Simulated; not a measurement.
Total energies of `CC[N](C)[Ge]([CH3])([O]C)[O]C`.

```xyz
27

C     0.766   -2.171   -1.549
C    -0.613   -1.635   -1.190
N    -0.695   -0.197   -1.056
C    -0.608    0.557   -2.281
Ge   -0.463    0.654    0.525
C    -1.812    1.964    0.965
O     1.059    1.581    0.600
C     2.272    0.949    0.273
O    -0.367   -0.688    1.686
C    -0.159   -0.394    3.046
H     1.482   -1.948   -0.754
H     0.733   -3.256   -1.680
H     1.140   -1.737   -2.479
H    -0.939   -2.088   -0.252
H    -1.335   -1.946   -1.959
H    -0.778    1.621   -2.091
H     0.366    0.475   -2.783
H    -1.376    0.227   -2.993
H    -2.765    1.469    1.150
H    -1.932    2.664    0.137
H    -1.512    2.525    1.851
H     2.491    0.105    0.939
H     2.278    0.576   -0.758
H     3.076    1.682    0.376
H    -1.026    0.107    3.497
H     0.722    0.240    3.204
H    -0.002   -1.336    3.577
```

Total charge 0; spin multiplicity 1. Correlated methods include outer-core shells of Ge, which these sets cover unevenly. Scalar relativity is left out up to krypton. All single points use the PBE0-D4/def2-TZVP geometry. It is one conformer, not always the lowest. Basis def2-TZVPP, the Gaussian-basis code of the program.

RPA on PBE orbitals: Hartree–Fock energy of these orbitals -2516.74222 Eh, correlation -3.23266 Eh (frozen core).

| functional | energy without D4 (Eh) | D4 term (kJ/mol) |
| --- | --- | --- |
| LDA (SPW92) | -2514.35463 | – |
| PBE | -2520.40886 | -70.2 |
| revPBE | -2520.97738 | -203.1 |
| BLYP | -2521.15328 | -147.7 |
| r2SCAN | -2521.03457 | -20.6 |
| B97M-V | -2520.86297 | – |
| PBE0 | -2520.51283 | -60.9 |
| B3LYP | -2521.35444 | -110.1 |
| r2SCANh | -2521.00662 | -21.6 |
| r2SCAN0 | -2520.96750 | -23.6 |
| HSE06 (plane-wave form) | -2520.48878 | -57.0 |
| BHLYP | -2521.01443 | -82.7 |
| CAM-B3LYP | -2521.20816 | -62.1 |
| LC-ωPBE | -2520.76377 | – |
| ωB97X-V | -2520.98277 | – |
| ωB97M-V | -2520.97867 | – |
| B2PLYP | -2520.56059 | – |
| PBE-QIDH | -2520.13819 | – |

B3LYP takes the VWN-RPA correlation (the form of Gaussian; ORCA's B3LYP/G). HSE06 is the plane-wave form, built on full-range PBE exchange. The double hybrids freeze the cores in their second-order part.

LC-ωPBE has ω = 0.4 bohr⁻¹.

Wall-clock times of runs on this molecule (27 atoms): PBE0-D4/def2-TZVPP single point, 2.1 s; B97M-V/def2-TZVPP single point, 3 s; wB97X-V/def2-TZVPP single point, 3.7 s; LC-wPBE/def2-TZVPP single point, 4.1 s; wB97M-V/def2-TZVPP single point, 4.4 s; PBE0-D4/def2-TZVP relaxation, 39 s. They ran on one NVIDIA H100 GPU, with 4 threads (processor not recorded). Some GPUs were shared, so the times are rough. The program was a development build.
